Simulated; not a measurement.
Compare A (`[SiH3]/C=C\S`) with its isomer B (`C=C([SiH3])S`).

Computed with an electronic-structure code on PBE0-D4/def2-TZVP structures; ΔE is electronic, products minus reactants. CCSD(T)/CBS adds triple-zeta CCSD(T) − MP2 to the extrapolated MP2 energy (def2 sets, frozen cores). DFT in def2-TZVPP. B3LYP here is the variant with VWN-RPA as its local correlation; programs differ in this. One conformer a species, not always the lowest.

Problem. Which is lower in electronic energy at CCSD(T)/CBS, and by how much? (Estimate.)

Solution. The program gave: B, by 1.0 kJ/mol. So small a gap doesn't settle the order.

Problem. Give E(B) − E(A) in kJ/mol with r2SCAN-D4, PBE0-D4, CCSD/def2-TZVPP, B3LYP, PBE-D4, MP2/def2-TZVPP, ωB97M-V. (Estimate.)

Solution. The program gave: r2SCAN-D4 3.2, PBE0-D4 2.5, CCSD/def2-TZVPP -1.2, B3LYP 1.6, PBE-D4 3.7, MP2/def2-TZVPP -1.3, ωB97M-V 0.3. The order is the other way round with r2SCAN-D4, PBE0-D4, B3LYP, PBE-D4.

Problem. Does the order hold for the free energy at 298.15 K (harmonic terms from PBE0-D4)? (Best estimate.)

Solution. Computed: Too close to call: G(B) − G(A) = +1.1 kJ/mol, for one conformer each. Modes under 60 cm⁻¹, often nearly free rotors, make the harmonic entropy too high.

Largest T1 diagnostic: 0.013.

Leaving LDA and LC-ωPBE aside and taking each functional with its dispersion term where it has one, the values, not all of them listed here, spread over 4.4 kJ/mol, from BHLYP-D4 to B97M-V.

Wall times of runs on species here (10 atoms): PBE-D4/def2-TZVPP single point (2 runs), 3.5 to 3.9 s each; BHLYP-D4/def2-TZVPP single point (2 runs), 4.5 to 4.7 s each; wB97M-V/def2-TZVPP single point (2 runs), 17 to 18 s each; PBE0-D4/def2-TZVP vibrational analysis (2 runs), 2.9 to 3.1 min each. They ran on 2 threads of Arm Neoverse V1 or Arm Neoverse V2. The hosts were shared, and the program was a development build.
